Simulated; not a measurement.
Species: No II. Configuration: [Rn] 5f14 7s1. Calculated with a radial shooting solver on a logarithmic mesh with Libxc functionals: Dirac Kohn-Sham, BLYP, spin-unpolarised, spherical densities, point nucleus.

Unscreened Slater integrals over Kohn-Sham orbitals (cm^-1). Large and small components are both included.

F0(7s1/2,7s1/2): 58185
F0(7s1/2,5f7/2): 73823
G3(7s1/2,5f7/2): 4033.8
F0(7s1/2,5f5/2): 74065
G3(7s1/2,5f5/2): 3654.7
F0(7s1/2,6p3/2): 71000
G1(7s1/2,6p3/2): 9959.6
F0(5f7/2,5f7/2): 186670
F2(5f7/2,5f7/2): 90816
F4(5f7/2,5f7/2): 58892
F6(5f7/2,5f7/2): 43126
F0(5f7/2,5f5/2): 190360
F2(5f7/2,5f5/2): 92835
F4(5f7/2,5f5/2): 60282
G2(5f7/2,5f5/2): 92655
G4(5f7/2,5f5/2): 60189
G6(5f7/2,5f5/2): 44112
F0(5f7/2,6p3/2): 138460
F2(5f7/2,6p3/2): 57042
G2(5f7/2,6p3/2): 35343
G4(5f7/2,6p3/2): 26000
F0(5f5/2,5f5/2): 194240
F2(5f5/2,5f5/2): 95068
F4(5f5/2,5f5/2): 61842
F0(5f5/2,6p3/2): 139890
F2(5f5/2,6p3/2): 56346
G2(5f5/2,6p3/2): 33324
G4(5f5/2,6p3/2): 24765
F0(6p3/2,6p3/2): 119900
F2(6p3/2,6p3/2): 64989

Timing: the run behind this took 0.24 s of wall time on one thread (processor not recorded).
